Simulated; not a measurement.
Basis sets compared for BH2(NMe2) (C₂H₈BN). Charge 0, multiplicity 1. Geometry PBE0-D4/def2-SVP. The program on 2 threads of Arm Neoverse V2 on a shared host; times are rough, and most runs start from earlier orbitals.

Cartesian coordinates in Å:
```
B -0.156 -0.412 1.519
C 1.193 -0.262 -0.574
C -1.075 0.575 -0.580
N -0.019 -0.049 0.183
H -1.206 -0.199 2.081
H 0.779 -0.931 2.086
H 1.008 -0.911 -1.449
H 1.954 -0.736 0.058
H 1.598 0.693 -0.955
H -1.963 0.711 0.048
H -0.760 1.563 -0.962
H -1.353 -0.041 -1.454
```

Another isomer (singlet) lies 1.44 eV lower at PBE0-D4/def2-TZVP; other spin states weren't run for this one.

Binding counts from free atoms (B doublet, C triplet, N quartet, H doublet) in the same basis, without a counterpoise term.

```csv
level,functions,energy (Eh),HOMO (eV),LUMO (eV),binding per atom (eV),wall time
HF/STO-3G,28,-157.6166,-8.76,9.01,3.67,0.1 s
PBE-D4/def2-SVP,96,-160.3024,-6.14,-0.55,4.00,1 s
PBE0-D4/def2-SVP,96,-160.3339,-7.39,0.42,3.95,1.1 s
```

Question: Estimate the rows for HF/def2-TZVP, PBE-D4/def2-TZVP (with forces), PBE0-D4/def2-TZVP.

Answer: 
| level | functions | energy (Eh) | HOMO (eV) | LUMO (eV) | binding per atom (eV) | wall time |
| --- | --- | --- | --- | --- | --- | --- |
| HF/def2-TZVP | 172 | -159.6035 | -10.39 | 3.09 | 2.91 | 0.75 s |
| PBE-D4/def2-TZVP (with forces) | 172 | -160.4796 | -6.21 | -0.79 | 3.96 | 2.3 s |
| PBE0-D4/def2-TZVP | 172 | -160.5065 | -7.43 | 0.13 | 3.91 | 2.3 s |
